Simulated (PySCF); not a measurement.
## NQR parameters of [WMe(CO)5]-, [C6H3O5W]-

Geometry:
```tsv
atom	x (Å)	y (Å)	z (Å)
W1	0.008	-0.010	-0.461
C2	-0.027	0.008	1.894
H3	0.962	0.247	2.322
H4	-0.333	-0.968	2.309
H5	-0.736	0.760	2.280
C6	0.018	-0.008	-2.468
O7	0.022	-0.006	-3.632
C8	2.051	-0.006	-0.323
O9	3.199	-0.003	-0.200
C10	-2.037	-0.022	-0.334
O11	-3.186	-0.028	-0.220
C12	0.002	2.034	-0.329
O13	-0.001	3.184	-0.216
C14	0.014	-2.054	-0.343
O15	0.012	-3.204	-0.235
```

Total charge -1.

[PySCF 2.14.0: field gradients with picture change; PBE0/pcSseg-1 (x2c-TZVPall-2c with s functions decontracted on W), two-component X2C with spin–orbit coupling (screened-nuclear two-electron part), isolated molecule, finite nuclei, PBE0-D3(BJ)/def2-SVP geometry]

Quadrupole moments (barn): 17O -0.02558.

Q: Give Vzz, the asymmetry η and eQq/h.

A: 
| nucleus | atoms | Vzz (au) | η | eQq/h (MHz) |
| --- | --- | --- | --- | --- |
| 17O | O7 | 0.060 | 0.02 | -0.36 |
| 17O | O9/O11/O13/O15 | 0.131 | 0.46 | -0.79 |

Q: What do the heavy atoms' gradients become without picture change?

A: 
```json
{"atoms": "W1", "with picture change": "-1.359", "without": "-1.333"}
```

Vzz in au. Without picture change the untransformed operator acts on decoupled orbitals, whose amplitude near the nucleus is too large, though p and d parts of opposite sign can make the total fall.

Time and hardware: the PySCF run behind this (15 atoms in its input) took 17 min on one thread of Intel Xeon 6975P-C, with a peak memory of 2.6 GiB. The host was shared with other jobs, which can slow a run.
